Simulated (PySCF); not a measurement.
Al2Cl6, singlet, at a GFN2-xTB geometry (such geometries of metal compounds can be far from the true shape). Base run: DF-SVWN5/6-31G (PySCF).

The PySCF input:
```python
from pyscf import gto, scf, dft

mol = gto.Mole()
mol.atom = '''
    Al    1.62432761   -0.00083972    0.00205142
    Al   -1.62432761    0.00083972   -0.00205142
    Cl    0.00080221    1.55345409    0.00069310
    Cl    2.46850323   -0.00209764    1.84436759
    Cl    2.47315482   -0.00045702   -1.83812661
    Cl   -0.00080221   -1.55345409   -0.00069310
    Cl   -2.47315482    0.00045702    1.83812661
    Cl   -2.46850323    0.00209764   -1.84436759
'''
mol.basis = '6-31g'
mol.verbose = 4
mol.build()

mf = dft.RKS(mol)
mf.xc = 'lda,vwn'
mf = mf.density_fit(auxbasis='def2-universal-jkfit')
mf.kernel()
```

The base run was repeated with changes; each row names its change, and settings that it needs were set with it.

```tsv
change	ΔE vs base (eV)	<S^2>	SCF cycles	outcome
base	0.00	0.000	8	converged
reference = unrestricted	0.00	0.000	8	converged
charge = 0; multiplicity = 5	12.92	6.001	16	converged
charge = 2; multiplicity = 1	-	-	50	not converged
charge = 1; multiplicity = 2	-	-	50	not converged
charge = 0; multiplicity = 3	-	-	50	not converged
charge = -1; multiplicity = 2	-0.62	0.750	9	converged
charge = 1; multiplicity = 4	17.07	3.751	13	converged
charge = 0; multiplicity = 5; reference = restricted open-shell	-	-	18	not converged
```

Open shells are given as the SCF converged; they aren't shown to be the lowest states, and a large step between rows can be another state.

All states are at the same geometry, so the differences are vertical. Another spin state of an ion may lie lower. Anions depend strongly on diffuse functions, and one that lies above the neutral species isn't bound at this level. A row whose <S^2> is well above S(S+1) is a mixture of spin states.
